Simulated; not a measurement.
Reactions of C3H6AlN, SMILES `[CH3][Al]([CH3])[C]#N`.

Calculated with an electronic-structure code (gas phase, PBE0-D4/def2-TZVP geometries, no zero-point term in ΔE). CCSD(T)/CBS is the MP2 limit (def2-TZVPP, def2-QZVPP) plus CCSD(T) − MP2 in def2-TZVPP, frozen cores. This one scheme is used for every species. For Ga, Ge outer-core shells are correlated without core-valence functions, which leaves a few kJ/mol of doubt a bond. Scalar relativity is left out up to krypton. Each species was taken in one conformer, which may not be the lowest.

Question: Order these by ΔE at CCSD(T)/CBS, lowest first. (An estimate is asked.)
A. `[CH3][Al]([CH3])[C]#N` + `C=CS` → `C=CSC` + `[CH3][AlH][C]#N`
B. `[CH3][Al]([CH3])[C]#N` + `[GaH3]` → `N#[C][GaH2]` + `[CH3][AlH][CH3]`
C. `[CH3][Al]([CH3])[C]#N` + `CC(C)S` → `CC(C)[S][Al]([CH3])[CH3]` + `C#N`
D. `[CH3][Al]([CH3])[C]#N` + `BO[SiH2]F` → `BO[SiH](C)F` + `[CH3][AlH][C]#N`
E. `[CH3][Al]([CH3])[C]#N` + `[SiH3]S` → `N#CS[SiH3]` + `[CH3][AlH][CH3]`
F. `[CH3][Al]([CH3])[C]#N` + HCl → `[CH3][Al]([CH3])[Cl]` + `C#N`
G. `[CH3][Al]([CH3])[C]#N` + `[BH2][GeH2][CH3]` → `[BH2][GeH]([CH3])[CH3]` + `[CH3][AlH][C]#N`

Answer: F (-93.7 kJ/mol), C (-35.8 kJ/mol), D (-6.8 kJ/mol), G (+20.6 kJ/mol), B (+29.8 kJ/mol), A (+52.2 kJ/mol), E (+124.9 kJ/mol).

Largest T1 diagnostic: 0.014, for `C#N`.

Wall-clock times of runs on species here (2 to 20 atoms): PBE0-D4/def2-TZVPP single point (18 runs), 0.2 to 5 s each on 2 to 4 threads, plus one NVIDIA H100 GPU for one of the runs; PBE0-D4/def2-TZVP vibrational analysis (15 runs), 1.5 s to 3.2 min each on 2 to 4 threads. They ran on various AMD EPYC, Arm Neoverse and Intel Xeon processors (where recorded). Some hosts and some GPUs were shared, and the program was a development build.
